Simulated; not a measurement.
CH₆OSSi₂ (`CS[Si]O[SiH3]`). Charge 0, multiplicity 1.

```xyz
11

C    -1.6647    1.4276   -0.4327
S    -2.4459   -0.1992   -0.5908
Si   -0.9716   -1.6998   -0.2013
O     0.3716   -0.7852    0.1077
Si    1.9617   -0.9672    0.4955
H    -0.6172    1.3177   -0.1584
H    -2.1918    1.9932    0.3345
H    -1.7457    1.9480   -1.3860
H     2.7842   -0.3525   -0.5750
H     2.3020   -2.4079    0.6245
H     2.2173   -0.2747    1.7821
```

Problem. List the harmonic frequencies (cm⁻¹, unscaled) at PBE0-D4/def2-TZVP. (Best estimate.)

Solution. The program gave: 47, 63, 72, 79, 153, 192, 276, 496, 621, 725, 727, 735, 951, 955, 963, 964, 974, 1056, 1335, 1467, 1470, 2227, 2240, 2242, 3072, 3164, 3175.

Problem. Is this a minimum?

Solution. Yes, all 27 modes are real.

Problem. Give the ideal-gas thermochemistry at 298.15 K and 1 bar (rigid rotor, harmonic oscillator; point group Cs, symmetry number 1).

Solution. Zero-point energy 182.1 kJ/mol; H(298) − E = 207.3 kJ/mol; entropy 397.0 J/(mol·K), of which translation 168.8, rotation 118.2, vibration 110.0; G(298) − E = 88.9 kJ/mol. Modes under 100 cm⁻¹ are hindered rotations or soft bends, so the harmonic entropy is rough.

Problem. And at 400, 500, 600, 800 and 1000 K?

Solution. 
```tsv
T (K)	H − E (kJ/mol)	S (J/mol/K)	G − E (kJ/mol)
400	220.6	435.2	46.5
500	235.5	468.4	1.3
600	252.0	498.4	-47.1
800	288.4	550.7	-152.1
1000	328.4	595.2	-266.8
```

Wall times of runs on this molecule (11 atoms): PBE0-D4/def2-TZVP relaxation, 46 s; PBE0-D4/def2-TZVP vibrational analysis, 2.1 min. They ran on 4 threads of Intel Xeon Platinum 8488C. The hosts were shared with other jobs. The program was a development build.
